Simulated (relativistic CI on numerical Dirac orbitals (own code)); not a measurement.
Forbidden transitions in Th⁶⁺

These numbers are calculated, not measured: Dirac-Coulomb-Breit CI, separate exchange-only KLI orbitals for each configuration, model QED (radiative potential, 1s self-energy scaled to tabulated hydrogen-like ionisation energies), unscaled Slater integrals (own radial code, finite nucleus).

Configuration list (outside the closed core [Xe] 4f14 5d10): 6s²6p⁴, 6s6p⁵, 6s²6p³6d, 6s²6p³5f, 6p⁶, 6s²6p³6f, 6s6p⁴6d, 6s²6p³7s, 6s²6p²5f6d, 6s²6p³6g, 6s²6p³7p, 6s6p⁴5f, 6s6p⁴6f, 6s²6p²6d², 6s²6p6d³, 6s²6p5f6d², 6s²6p6d²6f, 6s6p²6d³, 6s²6p6d²7s. Double excitations out of closed p, d and f shells are left out; levels of such configurations are missing from the list, as are those of other unlisted configurations, and high levels can miss mixing partners. These lack a partner that the ground configuration has and come out too high: 6s²6p³6g, 6s²6p³7p, 6s6p⁴5f, 6s6p⁴6f.

| λ vac (nm) | Lower | Upper | Type | A (s⁻¹) | gf | Branching (%) |
| --- | --- | --- | --- | --- | --- | --- |
| 46.724 | 6s²6p⁴ ³P2 [1] | 6s²6p³5f ³F4 [30] | E2 | 5.76e+04 | 1.70e-05 | 89.1 |
| 47.029 | 6s²6p⁴ ³P2 [1] | 6s²6p³5f ³P2 [28] | E2 | 4.98e+04 | 8.25e-06 | 47.5 |
| 48.598 | 6s²6p⁴ ³P2 [1] | 6s²6p³5f ³D3 [26] | E2 | 2.33e+04 | 5.77e-06 | 57.8 |
| 49.306 | 6s²6p⁴ ³P2 [1] | 6s²6p³5f ³F4 [25] | E2 | 2.18e+03 | 7.14e-07 | 39.9 |
| 49.947 | 6s²6p⁴ ³P2 [1] | 6s²6p³5f ¹P1 [22] | E2 | 9.06e+03 | 1.02e-06 | 46.9 |
| 50.394 | 6s²6p⁴ ³P2 [1] | 6s²6p³5f ⁵F4 [20] | E2 | 3.18e+03 | 1.09e-06 | 41.8 |
| 50.995 | 6s²6p⁴ ³P2 [1] | 6s²6p³5f ³F2 [19] | E2 | 8.32e+03 | 1.62e-06 | 53.1 |
| 51.271 | 6s²6p⁴ ³P2 [1] | 6s²6p³5f ³G3 [17] | E2 | 5.68e+03 | 1.57e-06 | 57.8 |
| 56.024 | 6s²6p⁴ ¹S0 [2] | 6s²6p³5f ³F2 [19] | E2 | 2.39e+03 | 5.62e-07 | 15.3 |
| 65.891 | 6s²6p⁴ ³P2 [1] | 6s²6p³5f ³F4 [11] | E2 | 1.50e+04 | 8.80e-06 | 99.8 |
| 69.832 | 6s²6p⁴ ³P1 [3] | 6s²6p³5f ³P2 [28] | E2 | 2.92e+03 | 1.07e-06 | 2.8 |
| 70.314 | 6s²6p⁴ ³P2 [1] | 6s²6p³5f ³D3 [10] | E2 | 7.74e+03 | 4.02e-06 | 99.5 |
| 71.684 | 6s²6p⁴ ¹S0 [2] | 6s²6p³5f ³F2 [13] | E2 | 8.53e+03 | 3.29e-06 | 83.8 |
| 72.686 | 6s²6p⁴ ³P2 [1] | 6s²6p³5f ⁵F2 [7] | E2 | 3.56e+03 | 1.41e-06 | 80.5 |
| 73.349 | 6s²6p⁴ ³P1 [3] | 6s²6p³5f ³D3 [26] | E2 | 3.41e+03 | 1.92e-06 | 8.5 |
| 114.90 | 6s²6p⁴ ³P1 [3] | 6s²6p⁴ ³P0 [12] | M1 | 1.83e+04 | 3.62e-06 | 83.0 |
| 129.31 | 6s²6p⁴ ³P2 [1] | 6s²6p⁴ ¹D2 [4] | M1 | 3.44e+03 | 4.31e-06 | 86.7 |
| 144.02 | 6s²6p⁴ ³P2 [1] | 6s²6p⁴ ³P1 [3] | M1 | 5.24e+03 | 4.89e-06 | 79.5 |
| 153.24 | 6s²6p³5f ³G3 [5] | 6s²6p³5f ³F2 [19] | M1 | 3.36e+03 | 5.91e-06 | 21.5 |
| 163.68 | 6s²6p³5f ⁵F5 [9] | 6s²6p³5f ⁵F5 [24] | M1 | 3.43e+03 | 1.51e-05 | 74.4 |

Terms are leading LS components. Brackets give the number of a level in order of energy, since labels repeat. The list gives strong lines, with weight on those to low levels, among the lowest 200 of 2437 levels, so that lines to higher ones, which can be the strongest, are missing. Levels whose partners in the same complex of configurations lie outside the list can be far off, and so can their lines. Rates are taken at the computed energies, electric ones in the length gauge.

At this charge configurations can still be misplaced by up to about 7 % of their energy. Levels and lines within the n = 5 or 6 shells can be off by up to 10 % or somewhat more, and those that change n by about 2 %, since core polarisation is missing. Levels that differ in their count of f electrons can be misplaced by several ten thousand cm⁻¹, since the correlation energy of f electrons is missing or only estimated; rates across such gaps can be off by orders of magnitude.

LS names give the leading component of a level, which can be under half, so a name can repeat, a term be missing and a line seem to break the LS rules.

Cost: the calculation behind this took 2.2 s on one thread of Intel Xeon 6975P-C (Granite Rapids). The host was shared with other jobs.
